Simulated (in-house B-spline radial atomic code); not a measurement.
Inner-shell binding energies (edges) and X-ray emission energies of free atoms and ions, as differences of relaxed hole-state energies with first-order Breit, QED and recoil terms, without correlation or multiplet splittings, in NIST's listed ground configurations. For neutral atoms such line energies lie within some 1 to 5 eV of tabulated X-ray lines (up to 20 eV for the heaviest). Removing outer electrons raises all edges nearly alike, so lines move far less than edges. K = 1s, L2 = 2p1/2, L3 = 2p3/2, M4 = 3d3/2, M5 = 3d5/2. A dash marks a subshell that is part filled or wasn't run, or a line left out. Computed with a B-spline radial code for spherical atoms: Dirac-Hartree-Fock, average of the configuration, finite nuclei.

| ion | configuration | K edge (eV) | L3 edge (eV) | K-L3 (eV) | L3-M5 (eV) | L2-M4 (eV) |
| --- | --- | --- | --- | --- | --- | --- |
| Pu | [Rn] 5f6 7s2 | 121784 | 18058.9 | 103725 | 14277 | 18292.7 |
| Pu+ | [Rn] 5f6 7s1 | - | 18065.6 | - | 14277 | 18292.7 |
| Pu2+ | [Rn] 5f6 | 121798 | 18073.2 | 103725 | 14277 | 18292.7 |
| Pu3+ | [Rn] 5f5 | 121814 | 18089.3 | 103725 | 14276.7 | 18292.4 |

Run times: 23 timed runs behind this took 1.5 to 2.5 s of wall time each (median 1.8 s), on one thread (processor not recorded).
